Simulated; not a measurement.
Intended: N2O, charge +1, doublet, geometry from GFN2-xTB (a state made from the parent by changing its charge; the spin is typed, not shown lowest), PBE/aug-cc-pVDZ.

The program was given this input:
Input:
```yaml
crystal:
  periodic: [false, false, false]
  atoms:
    - {symbol: N, position_ang: [-0.00000000, -0.00000000, -1.18125411]}
    - {symbol: N, position_ang: [-0.00000000, -0.00000000, -0.04900305]}
    - {symbol: O, position_ang: [0.00000000, 0.00000000, 1.07647501]}
basis:
  gaussian:
    orbitals: aug-cc-pVDZ
hamiltonian:
  xc: pbe
total_charge: 1
magnetization: {spin_polarized: true, initial_magnetization: 3}
```

What the program printed (banner, timings and long lists left out):

```
Functional definition: PBE
619 factors; their error is unknown
mean field evaluation 1: about -4997.8278 eV, gradient 3.1e1 eV
mean field evaluation 2: about -4997.2494 eV, gradient 3.4e1 eV
mean field evaluation 4: about -5001.7638 eV, gradient 5.2e0 eV
mean field evaluation 8: about -5001.8864 eV, gradient 1.1e-1 eV
mean field evaluation 16: about -5001.8676 eV, gradient 5.8e-5 eV
mean field evaluation 32: about -5001.8676 eV, gradient 1.8e-5 eV
mean field -5001.86760573 eV, -183.8152441228 hartree, gradient 5.8e-5 eV, S^2 3.760207; 4 other end points of the search recorded, 0 dependent functions left out
reference -5001.86765150 eV, -183.8152458048 hartree; 12, 9 occupied and 57, 60 virtual orbitals, 619 factors
Total energy: -5001.86765150 eV, -183.8152458048 hartree
```

**Question.** Find the mistake and give the fix.

**Answer.** 3 unpaired electrons were typed, another state of the same parity. The run ends without an error, but with the wrong result: -183.81525 Eh against -184.03968 Eh for the correct input (140.8 kcal/mol). Signs: <S^2> 3.76 in place of 0.76. Mend: 1.
```diff
 total_charge: 1
-magnetization: {spin_polarized: true, initial_magnetization: 3}
+magnetization: {spin_polarized: true, initial_magnetization: 1}
```
